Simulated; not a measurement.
Program: an electronic-structure code. Geometries: PBE0-D4/def2-TZVP. ΔE: electronic, gas phase. CCSD(T)/CBS is the MP2 limit (def2-TZVPP, def2-QZVPP) plus CCSD(T) − MP2 in def2-TZVPP, frozen cores. DFT in def2-TZVPP. One conformer a species, not always the lowest.

Reaction (ligand exchange at the Si–O bond): `CCBO[SiH3]` + `OB(Cl)CF` → `FCB(Cl)O[SiH3]` + `CCBO`

`CCBO[SiH3]`:

Z-matrix (Å, degrees):
```
C
C 1 1.525
H 1 1.093 2 111.3
H 1 1.092 2 112.0 3 -120.2
H 1 1.093 2 111.2 3 119.3
B 2 1.563 1 115.4 3 -64.9
H 2 1.102 1 109.3 3 177.0
H 2 1.096 1 111.5 3 61.8
O 6 1.356 2 120.1 1 154.8
H 6 1.209 2 121.6 1 -27.1
Si 9 1.652 6 132.1 2 177.6
H 11 1.483 9 108.3 6 -119.5
H 11 1.483 9 108.2 6 121.6
H 11 1.486 9 110.5 6 1.1
```

`OB(Cl)CF`:

```xyz
8

O    -1.031    0.197    1.381
B     0.110    0.323    0.672
Cl    1.451    1.142    1.439
C     0.236   -0.247   -0.796
F     1.466   -0.041   -1.381
H    -1.739   -0.260    0.919
H    -0.529    0.213   -1.439
H     0.035   -1.327   -0.795
```

`FCB(Cl)O[SiH3]`:

```xyz
11

F     1.027    1.908    1.518
C     0.356    0.759    1.892
B    -0.091   -0.114    0.664
Cl   -0.964   -1.619    1.038
O     0.157    0.234   -0.598
Si   -0.179   -0.461   -2.074
H     1.007    0.174    2.555
H    -0.518    1.044    2.492
H     0.377    0.456   -3.092
H     0.473   -1.789   -2.157
H    -1.646   -0.593   -2.238
```

`CCBO`:

Z-matrix (Å, degrees):
```
C
C 1 1.528
H 1 1.093 2 111.4
H 1 1.092 2 111.9 3 120.3
H 1 1.093 2 111.0 3 -119.3
B 2 1.569 1 114.3 3 64.5
H 2 1.098 1 110.4 3 -62.4
H 2 1.101 1 108.7 3 -177.6
O 6 1.355 2 123.5 1 -141.1
H 6 1.202 2 121.4 1 40.3
H 9 0.962 6 113.1 2 1.8
```

(1) Is it downhill or uphill in electronic energy at CCSD(T)/CBS, and by how much? (An estimate is asked.)

(2) What do these levels give: PBE0-D4, ωB97X-V, B2PLYP, r2SCAN, PBE0, HF/def2-TZVPP, SCS-MP2/def2-TZVPP, CCSD/def2-TZVPP, CCSD(T)/def2-TZVPP, HF/def2-QZVPP, MP2/def2-QZVPP, SCS-MP2/def2-QZVPP? (An estimate is asked.)

Largest T1 diagnostic among the species: 0.012.

## Answers

(1) The program gave: Downhill: ΔE = -0.16 eV.

(2) Computed: PBE0-D4 -0.15, ωB97X-V -0.15, B2PLYP -0.14, r2SCAN -0.14, PBE0 -0.13, HF/def2-TZVPP -0.13, SCS-MP2/def2-TZVPP -0.15, CCSD/def2-TZVPP -0.14, CCSD(T)/def2-TZVPP -0.15, HF/def2-QZVPP -0.13, MP2/def2-QZVPP -0.16, SCS-MP2/def2-QZVPP -0.16 eV.

Wall-clock times of runs on species here (8 to 14 atoms): PBE0-D4/def2-TZVPP single point (4 runs), 3 to 5.5 s each; wB97X-V/def2-TZVPP single point (4 runs), 8 to 15 s each; MP2/def2-QZVPP single point (4 runs), 19 to 43 s each; PBE0-D4/def2-TZVP relaxation (4 runs), 33 to 74 s each; CCSD(T)/def2-TZVPP single point (4 runs), 1.9 to 5.4 min each; PBE0-D4/def2-TZVP vibrational analysis (3 runs), 2 to 4 min each. They ran on 2 to 4 threads of Arm Neoverse V2 (where recorded). Some hosts were shared, so the times are rough. The program was a development build.
